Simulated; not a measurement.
Reactions of C2H5GaSi, SMILES `C#C[SiH2][GaH2]`.

Isolated molecules relaxed with PBE0-D4/def2-TZVP; ΔE leaves out vibrations. CCSD(T)/CBS is the MP2 limit (def2-TZVPP, def2-QZVPP) plus CCSD(T) − MP2 in def2-TZVPP, frozen cores. This one scheme is used for every species. Functionals use def2-TZVPP. For Ga, Ge outer-core shells are correlated without core-valence functions, which leaves a few kJ/mol of doubt a bond. Scalar relativity is left out up to krypton. Each species was taken in one conformer, which may not be the lowest. Close contacts that the SMILES don't draw, and that count in the energies: Ga···O 2.21 Å in `OB[NH][GaH2]`.

```json
{"reaction": "`C#C[SiH2][GaH2]` + H₂ → `[SiH3][GaH2]` + acetylene", "PBE0-D4 (kJ/mol)": "16", "CCSD(T)/CBS(def2) (kJ/mol)": "16"}
{"reaction": "`C#C[SiH2][GaH2]` + CH₃NH₂ → `C[NH][GaH2]` + `C#C[SiH3]`", "PBE0-D4 (kJ/mol)": "-30", "CCSD(T)/CBS(def2) (kJ/mol)": "-46"}
{"reaction": "`C#C[SiH2][GaH2]` + GeH₄ → `C#C[SiH2][GeH3]` + `[GaH3]`", "PBE0-D4 (kJ/mol)": "2", "CCSD(T)/CBS(def2) (kJ/mol)": "2"}
{"reaction": "`C#C[SiH2][GaH2]` + HCl → `[Cl][GaH2]` + `C#C[SiH3]`", "PBE0-D4 (kJ/mol)": "-108", "CCSD(T)/CBS(def2) (kJ/mol)": "-115"}
{"reaction": "`C#C[SiH2][GaH2]` + `[ZnH2]` → `C#[C][ZnH]` + `[SiH3][GaH2]`", "PBE0-D4 (kJ/mol)": "-15", "CCSD(T)/CBS(def2) (kJ/mol)": "-19"}
{"reaction": "`C#C[SiH2][GaH2]` + `CCl` → `C#C[SiH2]CCl` + `[GaH3]`", "PBE0-D4 (kJ/mol)": "34", "CCSD(T)/CBS(def2) (kJ/mol)": "27"}
{"reaction": "`C#C[SiH2][GaH2]` + CH₃OH → `C#C[SiH2]CO` + `[GaH3]`", "PBE0-D4 (kJ/mol)": "36", "CCSD(T)/CBS(def2) (kJ/mol)": "32"}
{"reaction": "`C#C[SiH2][GaH2]` + `[OH][AlH2]` → `[AlH2][O][GaH2]` + `C#C[SiH3]`", "PBE0-D4 (kJ/mol)": "-53", "CCSD(T)/CBS(def2) (kJ/mol)": "-68"}
{"reaction": "`C#C[SiH2][GaH2]` + acetone → `C#CCC(C)=O` + `[SiH3][GaH2]`", "PBE0-D4 (kJ/mol)": "55", "CCSD(T)/CBS(def2) (kJ/mol)": "62"}
{"reaction": "`C#C[SiH2][GaH2]` + `NBO` → `OB[NH][GaH2]` + `C#C[SiH3]`", "PBE0-D4 (kJ/mol)": "-9", "CCSD(T)/CBS(def2) (kJ/mol)": "-28"}
```

Largest T1 diagnostic: 0.016, for `[ZnH2]`.

Wall-clock times of runs on species here (2 to 12 atoms): PBE0-D4/def2-TZVPP single point (24 runs), 0.05 to 5.5 s each; CCSD(T)/def2-TZVPP single point (22 runs), 0.1 s to 3.1 min each; MP2/def2-QZVPP single point (11 runs), 4.9 to 35 s each; PBE0-D4/def2-TZVP vibrational analysis (22 runs), 0.15 s to 3.6 min each. They ran on 2 to 4 threads of various AMD EPYC, Arm Neoverse and Intel Xeon processors (where recorded). Some hosts were shared, so the times are rough. The program was a development build.
